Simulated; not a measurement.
Molecular dynamics of C$_{2}$H$_{4}$AlNOS

input.yaml

```yaml
crystal:
  periodic: [false, false, false]
  atoms:
    - { symbol: "N", position_ang: [-0.062519, 0.808307, 2.452494] }
    - { symbol: C, position_ang: [0.059444, 0.520511, 1.162395] }
    - { symbol: O, position_ang: [-0.597772, -0.694516, 0.808939] }
    - { symbol: C, position_ang: [-0.505824, -1.090818, -0.624889] }
    - { symbol: Al, position_ang: [0.504748, 0.199811, -1.624019] }
    - { symbol: S, position_ang: [0.953734, 1.525986, -0.074729] }
    - { symbol: H, position_ang: [0.468694, 1.730335, 2.575419] }
    - { symbol: H, position_ang: [-1.552574, -1.215353, -0.972794] }
    - { symbol: H, position_ang: [-0.067552, -2.110771, -0.630697] }
    - { symbol: H, position_ang: [0.882721, 0.275308, -3.069218] }
basis:
  gaussian: { orbitals: STO-3G }
hamiltonian:
  xc: r2scan
md:
  timestep: 0.5
  n_steps: 249
  ensemble: nve_milne
  temperature: 500.0
  initial_velocities: maxwell_boltzmann
  seed: 806971
scf:
  lower_state_search: "off"
```

Launched with:

```bash
$ dft run input.yaml --threads 1 --pin off --max-ram 2048MiB --backend cpu --events-out ev --progress --plain --runs-dir out
```

It starts from a relaxed structure.

Output, in part (one step line in 3, the closing report, with atoms numbered from 0):

```
md step     0: t =     0.00 fs  T =   500.0 K  F+E_penalty+E_count = -22832.92688565 eV  E_kin = 0.517040 eV  conserved = -22832.40984565 eV  (16 SCF iters)
md step     3: t =     1.50 fs  T =   370.0 K  F+E_penalty+E_count = -22832.79266485 eV  E_kin = 0.382618 eV  conserved = -22832.41004657 eV  (22 SCF iters)
md step     6: t =     3.00 fs  T =   316.3 K  F+E_penalty+E_count = -22832.73693291 eV  E_kin = 0.327110 eV  conserved = -22832.40982274 eV  (21 SCF iters)
md step     9: t =     4.50 fs  T =   365.8 K  F+E_penalty+E_count = -22832.78786487 eV  E_kin = 0.378264 eV  conserved = -22832.40960071 eV  (22 SCF iters)
md step    12: t =     6.00 fs  T =   242.7 K  F+E_penalty+E_count = -22832.66059847 eV  E_kin = 0.250924 eV  conserved = -22832.40967398 eV  (22 SCF iters)
md step    15: t =     7.50 fs  T =   157.8 K  F+E_penalty+E_count = -22832.57304952 eV  E_kin = 0.163194 eV  conserved = -22832.40985597 eV  (14 SCF iters)
md step    18: t =     9.00 fs  T =   254.0 K  F+E_penalty+E_count = -22832.67267165 eV  E_kin = 0.262652 eV  conserved = -22832.41001937 eV  (22 SCF iters)
md step    21: t =    10.50 fs  T =   249.7 K  F+E_penalty+E_count = -22832.66824556 eV  E_kin = 0.258173 eV  conserved = -22832.41007265 eV  (22 SCF iters)
md step    24: t =    12.00 fs  T =   124.2 K  F+E_penalty+E_count = -22832.53844364 eV  E_kin = 0.128478 eV  conserved = -22832.40996543 eV  (22 SCF iters)
md step    27: t =    13.50 fs  T =   206.5 K  F+E_penalty+E_count = -22832.62324568 eV  E_kin = 0.213573 eV  conserved = -22832.40967273 eV  (22 SCF iters)
md step    30: t =    15.00 fs  T =   211.3 K  F+E_penalty+E_count = -22832.62807972 eV  E_kin = 0.218477 eV  conserved = -22832.40960294 eV  (22 SCF iters)
md step    33: t =    16.50 fs  T =   106.0 K  F+E_penalty+E_count = -22832.51940049 eV  E_kin = 0.109658 eV  conserved = -22832.40974280 eV  (22 SCF iters)
md step    36: t =    18.00 fs  T =   149.0 K  F+E_penalty+E_count = -22832.56400092 eV  E_kin = 0.154069 eV  conserved = -22832.40993227 eV  (22 SCF iters)
md step    39: t =    19.50 fs  T =   273.0 K  F+E_penalty+E_count = -22832.69235170 eV  E_kin = 0.282306 eV  conserved = -22832.41004535 eV  (21 SCF iters)
md step    42: t =    21.00 fs  T =   203.2 K  F+E_penalty+E_count = -22832.62012628 eV  E_kin = 0.210086 eV  conserved = -22832.41004022 eV  (22 SCF iters)
md step    45: t =    22.50 fs  T =   208.4 K  F+E_penalty+E_count = -22832.62534004 eV  E_kin = 0.215505 eV  conserved = -22832.40983476 eV  (22 SCF iters)
md step    48: t =    24.00 fs  T =   309.0 K  F+E_penalty+E_count = -22832.72915215 eV  E_kin = 0.319513 eV  conserved = -22832.40963912 eV  (22 SCF iters)
md step    51: t =    25.50 fs  T =   265.1 K  F+E_penalty+E_count = -22832.68381113 eV  E_kin = 0.274116 eV  conserved = -22832.40969561 eV  (22 SCF iters)
md step    54: t =    27.00 fs  T =   228.2 K  F+E_penalty+E_count = -22832.64584765 eV  E_kin = 0.236005 eV  conserved = -22832.40984239 eV  (22 SCF iters)
md step    57: t =    28.50 fs  T =   319.8 K  F+E_penalty+E_count = -22832.74065707 eV  E_kin = 0.330675 eV  conserved = -22832.40998164 eV  (21 SCF iters)
md step    60: t =    30.00 fs  T =   322.6 K  F+E_penalty+E_count = -22832.74361805 eV  E_kin = 0.333585 eV  conserved = -22832.41003292 eV  (21 SCF iters)
md step    63: t =    31.50 fs  T =   215.8 K  F+E_penalty+E_count = -22832.63312574 eV  E_kin = 0.223163 eV  conserved = -22832.40996271 eV  (22 SCF iters)
md step    66: t =    33.00 fs  T =   287.3 K  F+E_penalty+E_count = -22832.70678202 eV  E_kin = 0.297054 eV  conserved = -22832.40972768 eV  (22 SCF iters)
md step    69: t =    34.50 fs  T =   292.2 K  F+E_penalty+E_count = -22832.71182614 eV  E_kin = 0.302161 eV  conserved = -22832.40966509 eV  (22 SCF iters)
md step    72: t =    36.00 fs  T =   206.5 K  F+E_penalty+E_count = -22832.62330904 eV  E_kin = 0.213558 eV  conserved = -22832.40975138 eV  (22 SCF iters)
md step    75: t =    37.50 fs  T =   238.3 K  F+E_penalty+E_count = -22832.65631420 eV  E_kin = 0.246436 eV  conserved = -22832.40987830 eV  (22 SCF iters)
md step    78: t =    39.00 fs  T =   333.4 K  F+E_penalty+E_count = -22832.75467361 eV  E_kin = 0.344711 eV  conserved = -22832.40996263 eV  (22 SCF iters)
md step    81: t =    40.50 fs  T =   253.8 K  F+E_penalty+E_count = -22832.67246802 eV  E_kin = 0.262476 eV  conserved = -22832.40999224 eV  (22 SCF iters)
md step    84: t =    42.00 fs  T =   228.6 K  F+E_penalty+E_count = -22832.64626093 eV  E_kin = 0.236385 eV  conserved = -22832.40987561 eV  (22 SCF iters)
md step    87: t =    43.50 fs  T =   277.9 K  F+E_penalty+E_count = -22832.69710205 eV  E_kin = 0.287368 eV  conserved = -22832.40973411 eV  (22 SCF iters)
md step    90: t =    45.00 fs  T =   230.5 K  F+E_penalty+E_count = -22832.64808527 eV  E_kin = 0.238333 eV  conserved = -22832.40975190 eV  (22 SCF iters)
md step    93: t =    46.50 fs  T =   211.8 K  F+E_penalty+E_count = -22832.62878677 eV  E_kin = 0.218968 eV  conserved = -22832.40981892 eV  (22 SCF iters)
md step    96: t =    48.00 fs  T =   306.1 K  F+E_penalty+E_count = -22832.72638443 eV  E_kin = 0.316498 eV  conserved = -22832.40988691 eV  (22 SCF iters)
md step    99: t =    49.50 fs  T =   325.2 K  F+E_penalty+E_count = -22832.74623429 eV  E_kin = 0.336295 eV  conserved = -22832.40993952 eV  (22 SCF iters)
md step   102: t =    51.00 fs  T =   269.6 K  F+E_penalty+E_count = -22832.68875828 eV  E_kin = 0.278811 eV  conserved = -22832.40994706 eV  (21 SCF iters)
md step   105: t =    52.50 fs  T =   313.8 K  F+E_penalty+E_count = -22832.73429766 eV  E_kin = 0.324472 eV  conserved = -22832.40982570 eV  (22 SCF iters)
md step   108: t =    54.00 fs  T =   284.1 K  F+E_penalty+E_count = -22832.70362506 eV  E_kin = 0.293830 eV  conserved = -22832.40979492 eV  (22 SCF iters)
md step   111: t =    55.50 fs  T =   217.1 K  F+E_penalty+E_count = -22832.63427297 eV  E_kin = 0.224474 eV  conserved = -22832.40979865 eV  (22 SCF iters)
md step   114: t =    57.00 fs  T =   238.6 K  F+E_penalty+E_count = -22832.65653900 eV  E_kin = 0.246718 eV  conserved = -22832.40982140 eV  (22 SCF iters)
md step   117: t =    58.50 fs  T =   295.8 K  F+E_penalty+E_count = -22832.71568350 eV  E_kin = 0.305839 eV  conserved = -22832.40984486 eV  (22 SCF iters)
md step   120: t =    60.00 fs  T =   251.0 K  F+E_penalty+E_count = -22832.66946517 eV  E_kin = 0.259554 eV  conserved = -22832.40991092 eV  (22 SCF iters)
md step   123: t =    61.50 fs  T =   260.5 K  F+E_penalty+E_count = -22832.67926977 eV  E_kin = 0.269363 eV  conserved = -22832.40990666 eV  (22 SCF iters)
md step   126: t =    63.00 fs  T =   250.4 K  F+E_penalty+E_count = -22832.66881091 eV  E_kin = 0.258951 eV  conserved = -22832.40986027 eV  (22 SCF iters)
md step   129: t =    64.50 fs  T =   183.2 K  F+E_penalty+E_count = -22832.59931434 eV  E_kin = 0.189483 eV  conserved = -22832.40983180 eV  (22 SCF iters)
md step   132: t =    66.00 fs  T =   161.7 K  F+E_penalty+E_count = -22832.57704080 eV  E_kin = 0.167243 eV  conserved = -22832.40979785 eV  (22 SCF iters)
md step   135: t =    67.50 fs  T =   204.1 K  F+E_penalty+E_count = -22832.62084673 eV  E_kin = 0.211067 eV  conserved = -22832.40977949 eV  (22 SCF iters)
md step   138: t =    69.00 fs  T =   181.3 K  F+E_penalty+E_count = -22832.59736362 eV  E_kin = 0.187522 eV  conserved = -22832.40984187 eV  (22 SCF iters)
md step   141: t =    70.50 fs  T =   171.4 K  F+E_penalty+E_count = -22832.58722030 eV  E_kin = 0.177269 eV  conserved = -22832.40995162 eV  (22 SCF iters)
md step   144: t =    72.00 fs  T =   232.6 K  F+E_penalty+E_count = -22832.65049559 eV  E_kin = 0.240565 eV  conserved = -22832.40993031 eV  (22 SCF iters)
md step   147: t =    73.50 fs  T =   201.9 K  F+E_penalty+E_count = -22832.61873565 eV  E_kin = 0.208822 eV  conserved = -22832.40991410 eV  (22 SCF iters)
md step   150: t =    75.00 fs  T =   192.1 K  F+E_penalty+E_count = -22832.60846860 eV  E_kin = 0.198634 eV  conserved = -22832.40983433 eV  (22 SCF iters)
md step   153: t =    76.50 fs  T =   254.5 K  F+E_penalty+E_count = -22832.67292322 eV  E_kin = 0.263165 eV  conserved = -22832.40975864 eV  (22 SCF iters)
md step   156: t =    78.00 fs  T =   292.4 K  F+E_penalty+E_count = -22832.71209941 eV  E_kin = 0.302357 eV  conserved = -22832.40974218 eV  (22 SCF iters)
md step   159: t =    79.50 fs  T =   265.5 K  F+E_penalty+E_count = -22832.68444135 eV  E_kin = 0.274579 eV  conserved = -22832.40986185 eV  (22 SCF iters)
md step   162: t =    81.00 fs  T =   314.5 K  F+E_penalty+E_count = -22832.73515784 eV  E_kin = 0.325218 eV  conserved = -22832.40994026 eV  (22 SCF iters)
md step   165: t =    82.50 fs  T =   291.2 K  F+E_penalty+E_count = -22832.71106026 eV  E_kin = 0.301106 eV  conserved = -22832.40995470 eV  (22 SCF iters)
md step   168: t =    84.00 fs  T =   255.4 K  F+E_penalty+E_count = -22832.67397144 eV  E_kin = 0.264081 eV  conserved = -22832.40989093 eV  (22 SCF iters)
md step   171: t =    85.50 fs  T =   284.6 K  F+E_penalty+E_count = -22832.70407290 eV  E_kin = 0.294294 eV  conserved = -22832.40977931 eV  (22 SCF iters)
md step   174: t =    87.00 fs  T =   326.0 K  F+E_penalty+E_count = -22832.74680604 eV  E_kin = 0.337109 eV  conserved = -22832.40969709 eV  (21 SCF iters)
md step   177: t =    88.50 fs  T =   284.3 K  F+E_penalty+E_count = -22832.70376336 eV  E_kin = 0.294003 eV  conserved = -22832.40975999 eV  (21 SCF iters)
md step   180: t =    90.00 fs  T =   284.8 K  F+E_penalty+E_count = -22832.70440975 eV  E_kin = 0.294483 eV  conserved = -22832.40992710 eV  (22 SCF iters)
md step   183: t =    91.50 fs  T =   304.6 K  F+E_penalty+E_count = -22832.72492866 eV  E_kin = 0.314950 eV  conserved = -22832.40997879 eV  (22 SCF iters)
md step   186: t =    93.00 fs  T =   221.3 K  F+E_penalty+E_count = -22832.63884992 eV  E_kin = 0.228878 eV  conserved = -22832.40997187 eV  (22 SCF iters)
md step   189: t =    94.50 fs  T =   211.9 K  F+E_penalty+E_count = -22832.62894230 eV  E_kin = 0.219094 eV  conserved = -22832.40984820 eV  (22 SCF iters)
md step   192: t =    96.00 fs  T =   272.6 K  F+E_penalty+E_count = -22832.69161842 eV  E_kin = 0.281898 eV  conserved = -22832.40972074 eV  (22 SCF iters)
md step   195: t =    97.50 fs  T =   273.3 K  F+E_penalty+E_count = -22832.69235230 eV  E_kin = 0.282647 eV  conserved = -22832.40970548 eV  (22 SCF iters)
md step   198: t =    99.00 fs  T =   275.7 K  F+E_penalty+E_count = -22832.69494835 eV  E_kin = 0.285074 eV  conserved = -22832.40987430 eV  (22 SCF iters)
md step   201: t =   100.50 fs  T =   363.7 K  F+E_penalty+E_count = -22832.78608212 eV  E_kin = 0.376123 eV  conserved = -22832.40995881 eV  (21 SCF iters)
md step   204: t =   102.00 fs  T =   269.9 K  F+E_penalty+E_count = -22832.68909369 eV  E_kin = 0.279112 eV  conserved = -22832.40998161 eV  (22 SCF iters)
md step   207: t =   103.50 fs  T =   183.8 K  F+E_penalty+E_count = -22832.59998247 eV  E_kin = 0.190086 eV  conserved = -22832.40989660 eV  (22 SCF iters)
md step   210: t =   105.00 fs  T =   208.3 K  F+E_penalty+E_count = -22832.62514434 eV  E_kin = 0.215387 eV  conserved = -22832.40975712 eV  (22 SCF iters)
md step   213: t =   106.50 fs  T =   198.1 K  F+E_penalty+E_count = -22832.61452625 eV  E_kin = 0.204854 eV  conserved = -22832.40967229 eV  (22 SCF iters)
md step   216: t =   108.00 fs  T =   113.2 K  F+E_penalty+E_count = -22832.52682851 eV  E_kin = 0.117057 eV  conserved = -22832.40977180 eV  (22 SCF iters)
md step   219: t =   109.50 fs  T =   185.5 K  F+E_penalty+E_count = -22832.60173354 eV  E_kin = 0.191792 eV  conserved = -22832.40994149 eV  (21 SCF iters)
md step   222: t =   111.00 fs  T =   250.2 K  F+E_penalty+E_count = -22832.66866565 eV  E_kin = 0.258678 eV  conserved = -22832.40998726 eV  (22 SCF iters)
md step   225: t =   112.50 fs  T =   169.1 K  F+E_penalty+E_count = -22832.58483857 eV  E_kin = 0.174860 eV  conserved = -22832.40997826 eV  (22 SCF iters)
md step   228: t =   114.00 fs  T =   187.6 K  F+E_penalty+E_count = -22832.60379600 eV  E_kin = 0.193947 eV  conserved = -22832.40984903 eV  (22 SCF iters)
md step   231: t =   115.50 fs  T =   258.8 K  F+E_penalty+E_count = -22832.67732884 eV  E_kin = 0.267610 eV  conserved = -22832.40971874 eV  (22 SCF iters)
md step   234: t =   117.00 fs  T =   211.7 K  F+E_penalty+E_count = -22832.62859546 eV  E_kin = 0.218885 eV  conserved = -22832.40971084 eV  (22 SCF iters)
md step   237: t =   118.50 fs  T =   182.9 K  F+E_penalty+E_count = -22832.59899405 eV  E_kin = 0.189101 eV  conserved = -22832.40989345 eV  (22 SCF iters)
md step   240: t =   120.00 fs  T =   314.8 K  F+E_penalty+E_count = -22832.73543906 eV  E_kin = 0.325489 eV  conserved = -22832.40995042 eV  (22 SCF iters)
md step   243: t =   121.50 fs  T =   260.6 K  F+E_penalty+E_count = -22832.67945592 eV  E_kin = 0.269490 eV  conserved = -22832.40996574 eV  (22 SCF iters)
md step   246: t =   123.00 fs  T =   214.2 K  F+E_penalty+E_count = -22832.63134316 eV  E_kin = 0.221449 eV  conserved = -22832.40989430 eV  (22 SCF iters)
md step   249: t =   124.50 fs  T =   317.4 K  F+E_penalty+E_count = -22832.73800630 eV  E_kin = 0.328237 eV  conserved = -22832.40976954 eV  (22 SCF iters)
Total energy: -22832.73801237 eV, -839.0876453690 hartree
Atom 0 at     0.075771     0.741042     2.501173 Å, force     0.749711     0.743239    -0.679167 eV/Å
Atom 1 at     0.048516     0.506318     1.170612 Å, force     0.666636     0.868183     0.914609 eV/Å
Atom 2 at    -0.741339    -0.581731     0.749295 Å, force    -0.623053     0.020703     0.992563 eV/Å
Atom 3 at    -0.448791    -1.110456    -0.588998 Å, force     0.384301    -0.383663    -0.734021 eV/Å
Atom 4 at     0.552404     0.172098    -1.655646 Å, force    -0.055905    -0.090621     0.803258 eV/Å
Atom 5 at     0.887445     1.550052    -0.062437 Å, force     0.161943    -0.229985    -0.919926 eV/Å
Atom 6 at     0.730596     1.649575     2.636074 Å, force    -1.241153    -1.522949    -0.595428 eV/Å
Atom 7 at    -1.429255    -1.405360    -1.022152 Å, force     0.024095     0.101560     0.120958 eV/Å
Atom 8 at     0.087394    -2.077677    -0.411813 Å, force    -0.013329     0.238671    -0.242779 eV/Å
Atom 9 at     0.982992     0.037037    -3.099138 Å, force    -0.053246     0.254861     0.339935 eV/Å
Dipole moment:     0.263472     0.027709    -1.033988 e Å
```

The run went to its last step. The conserved energy stayed within 0.028 meV per atom of its start (net change 0.0076 meV per atom), so the integration is sound. The temperature averaged 0.48 of the 500 K drawn at the start: a run that starts near a minimum puts about half its kinetic energy into the potential. A run of 0.12 ps of so small a system gives no equilibrium averages. Limits of this set-up: minimal basis.

The same pairs are bonded in the first frame and the last. Pairs count as bonded within 1.25 times the sum of covalent radii (0.12 Å more for H–H).

Last frame:

```xyz
10
Properties=species:S:1:pos:R:3
N 0.076 0.741 2.501
C 0.049 0.506 1.171
O -0.741 -0.582 0.749
C -0.449 -1.111 -0.589
Al 0.552 0.172 -1.656
S 0.887 1.550 -0.062
H 0.731 1.650 2.636
H -1.429 -1.405 -1.022
H 0.087 -2.078 -0.412
H 0.983 0.037 -3.099
```

Time of the run: 8.6 min on 1 thread of Intel(R) Xeon(R) Platinum 8488C (Sapphire Rapids), on a shared host, peak memory 0.11 GiB.
